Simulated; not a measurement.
Values are calculated unless marked as measured or tabulated.
Th3+, 87 electrons, occupied as [Rn] 5f1 (the NIST ground configuration).

Code: a radial shooting solver on a logarithmic mesh with Libxc functionals. Model: Dirac Kohn-Sham, PBEsol, spin-unpolarised, spherical densities, finite nucleus; open shells are shared between the two j in proportion to 2j + 1; Fermi nuclear charge, rms radius 5.7848 fm.

Energy parts (eV):
part                       energy
total                  -721487.96
kinetic                 872354.80
electron-nucleus      -1850100.22
Hartree                 268564.68
exchange-correlation    -12307.22

Orbitals (lengths in bohr, moments of r in powers of bohr; r(90%) holds 90 % of the orbital's charge):
orbital,occ.,eigenvalue (eV),<1/r>,r(90%),<r>
1s1/2,2,-109647.1,117.8,0.0261,0.01411
2s1/2,2,-20327.18,29.65,0.0924,0.05849
2p1/2,2,-19607.31,29.63,0.0801,0.04747
2p3/2,4,-16176.49,22.21,0.0933,0.05742
3s1/2,2,-5106.580,10.81,0.225,0.1522
3p1/2,2,-4775.187,10.73,0.216,0.1431
3p3/2,4,-3989.502,8.774,0.241,0.1610
3d3/2,4,-3452.960,8.678,0.216,0.1390
3d5/2,6,-3291.632,8.274,0.223,0.1444
4s1/2,2,-1296.302,4.631,0.475,0.3317
4p1/2,2,-1147.278,4.524,0.479,0.3304
4p3/2,4,-944.7091,3.849,0.530,0.3665
4d3/2,4,-704.0760,3.667,0.540,0.3644
4d5/2,6,-666.5922,3.525,0.556,0.3753
4f5/2,6,-350.8309,3.248,0.572,0.3677
4f7/2,8,-341.2754,3.195,0.580,0.3732
5s1/2,2,-299.1553,2.035,0.987,0.6986
5p1/2,2,-242.2814,1.924,1.04,0.7291
5p3/2,4,-195.8441,1.676,1.15,0.8089
5d3/2,4,-112.4194,1.448,1.34,0.9168
5d5/2,6,-105.6245,1.396,1.38,0.9458
6s1/2,2,-64.8526,0.8571,2.19,1.546
6p1/2,2,-48.6056,0.7610,2.46,1.722
6p3/2,4,-40.8292,0.6662,2.76,1.930
5f5/2,0.428571,-22.9236,0.8470,2.52,1.563
5f7/2,0.571429,-22.2877,0.8273,2.58,1.600

The highest occupied level is 5f7/2 at -22.288 eV. The density falls to 0.001 e/bohr^3 at r = 3.67 bohr. Summed over all electrons, <r^2> = 52.26 bohr^2, which gives a Langevin (diamagnetic) susceptibility term of -41.4 x 10^-6 cm^3/mol. The electron density at the nucleus is 5.209e+06 e/bohr^3. For comparison, the ionisation energy in NIST's Atomic Spectra Database is 28.65 eV (measured). In exact Kohn-Sham theory the highest level is minus the ionisation energy, but local and semilocal functionals leave it too shallow, through self-interaction and a potential that decays too fast; potentials with the right tail come closer.

Beside tabulated values, note that spin-unpolarised runs miss the spin-polarisation part of the exchange energy of open shells.

Time and hardware: the run behind this took 0.25 s of wall time on one thread (processor not recorded).
